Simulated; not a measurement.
Consider the ligand exchange at the Si–S bond: `S[SiH]1CN1` + HCl → `Cl[SiH]1CN1` + H₂S.

Isolated molecules relaxed with PBE0-D4/def2-TZVP; ΔE leaves out vibrations. CCSD(T)/CBS is the MP2 limit (def2-TZVPP, def2-QZVPP) plus CCSD(T) − MP2 in def2-TZVPP, frozen cores. This one scheme is used for every species. DFT in def2-TZVPP. Each species was taken in one conformer, which may not be the lowest.

`S[SiH]1CN1`:

```xyz
9

S    -1.431    1.562    1.369
Si    0.134    0.780    0.179
C     0.077   -0.643   -0.962
N     0.637   -0.827    0.421
H    -2.031    0.366    1.497
H     1.086    1.884   -0.073
H    -0.815   -1.233   -1.163
H     0.787   -0.663   -1.790
H     1.556   -1.226    0.521
```

HCl:

Z-matrix (Å, degrees):
```
Cl
H 1 1.279
```

`Cl[SiH]1CN1`:

```xyz
8

Cl   -0.610    0.599   -2.404
Si    0.177    0.755   -0.523
C    -0.510   -0.302    0.789
N     0.873   -0.573    0.257
H     0.812    2.076   -0.394
H    -0.544   -0.055    1.847
H    -1.295   -0.996    0.487
H     1.097   -1.504   -0.058
```

H₂S:

Cartesian coordinates in Å:
```
S -0.185 -0.331 0.489
H 0.471 0.829 0.348
H -0.286 -0.498 -0.838
```

CCSD(T)/CBS gives -0.35 eV.

Problem. Another level gave -0.35 eV. Which?
A. CAM-B3LYP/def2-TZVPP
B. HF/def2-TZVPP
C. RPA@PBE/def2-TZVPP
D. revPBE-D4/def2-TZVPP

Solution. C. RPA@PBE/def2-TZVPP -0.35, CAM-B3LYP -0.40, revPBE-D4 -0.31, HF/def2-TZVPP -0.46 eV.

Problem. What do rigid-rotor, harmonic-oscillator terms from PBE0-D4/def2-TZVP frequencies (298.15 K, 1 bar) make of the CCSD(T)/CBS value? (Estimate.)

Solution. The calculation gave: ΔZPE = +0.01 eV, ΔH = -0.35 eV, ΔS = 8 J/(mol·K), ΔG = -0.37 eV.

Largest T1 diagnostic among the species: 0.012.

In def2-TZVPP, CCSD(T) changes the Hartree–Fock value by +0.11 eV (the triples alone add +0.02 eV) and MP2 changes it by +0.11 eV. From BLYP to BHLYP (50 % exact exchange), in def2-TZVPP and without D4, ΔE moves by −0.03 eV. Leaving LDA and LC-ωPBE aside and taking each functional with its dispersion term where it has one, the values, not all of them listed here, spread over 0.09 eV, from BHLYP-D4 to revPBE-D4.

CCSD(T)/CBS has its own doubt, a few kJ/mol and more with outer-core shells, so smaller differences from it don't rank the levels.

Wall-clock times of runs on species here (2 to 9 atoms): revPBE-D4/def2-TZVPP single point (4 runs), 0.15 to 3 s each; PBE0-D4/def2-TZVPP single point (4 runs), 0.2 to 3.9 s each; BHLYP-D4/def2-TZVPP single point (4 runs), 0.25 to 75 s each; CCSD(T)/def2-QZVPP single point (2 runs), 0.95 to 8 s each; MP2/def2-QZVPP single point (2 runs), 21 to 30 s each; PBE0-D4/def2-TZVP vibrational analysis (4 runs), 1.5 s to 3.2 min each. They ran on 2 threads of Intel Xeon Platinum 8259CL (where recorded). Some hosts were shared, and the program was a development build.
